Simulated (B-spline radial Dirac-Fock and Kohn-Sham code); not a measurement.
**5p3/2 photoionisation of Ra²⁺ near threshold**

System: radium as Ra²⁺, [Xe] 4f14 5d10 6s2 6p6. The computed 5p3/2 threshold is 181.0 eV; without correlation, outer thresholds are uncertain by 1 to 2 eV.

Input file task.json (cfg lists n, l and occupation; rrms is the nuclear radius in fm):

```json
{"items": [{
  "Z": 88,
  "q": 2,
  "cfg": [[1, 0, 2], [2, 0, 2], [2, 1, 6], [3, 0, 2], [3, 1, 6], [3, 2, 10], [4, 0, 2], [4, 1, 6], [4, 2, 10], [4, 3, 14], [5, 0, 2], [5, 1, 6], [5, 2, 10], [6, 0, 2], [6, 1, 6]],
  "A": 226,
  "rrms": 5.7211,
  "do": ["binding", "quiet", "photo", "scan"],
  "hv": [100, 120.0, 150, 400, 708.0, 800, 919.0, 1080.0, 1253.6, 2984.4, 3690.0, 53900.0, 67200.0, 100000, 150000, 182000.0]
}]}
```

Launch: `python xray_run.py task.json out`

These are calculated numbers from an atomic code on a B-spline grid; the model is the independent-particle Dirac-Slater model, thresholds from Dirac-Fock. Interchannel coupling and autoionising resonances are not included, so magnitudes near threshold are approximate.

Q: How do σ and β run from threshold to 400 eV kinetic energy?

A: The cross section shows no minimum in this range. It is largest at the lowest energy, 0.428 Mb. β ranges from -0.47 (at 66.9 eV) to 0.65.

| kinetic energy (eV) | σ (Mb) | β |
| --- | --- | --- |
| 1.5 | 0.428 | 0.11 |
| 1.9 | 0.426 | 0.10 |
| 2.3 | 0.424 | 0.09 |
| 2.9 | 0.421 | 0.08 |
| 3.7 | 0.417 | 0.06 |
| 4.6 | 0.413 | 0.04 |
| 5.7 | 0.407 | 0.02 |
| 7.2 | 0.400 | -0.01 |
| 9.0 | 0.392 | -0.04 |
| 11.2 | 0.383 | -0.09 |
| 14.0 | 0.371 | -0.13 |
| 17.5 | 0.355 | -0.20 |
| 21.9 | 0.338 | -0.25 |
| 27.4 | 0.323 | -0.31 |
| 34.2 | 0.305 | -0.37 |
| 42.8 | 0.285 | -0.43 |
| 53.5 | 0.265 | -0.47 |
| 66.9 | 0.246 | -0.47 |
| 83.7 | 0.227 | -0.43 |
| 104.7 | 0.208 | -0.36 |
| 130.9 | 0.189 | -0.25 |
| 163.6 | 0.170 | -0.10 |
| 204.6 | 0.151 | 0.08 |
| 255.8 | 0.132 | 0.27 |
| 319.9 | 0.114 | 0.46 |
| 400.0 | 0.0956 | 0.65 |
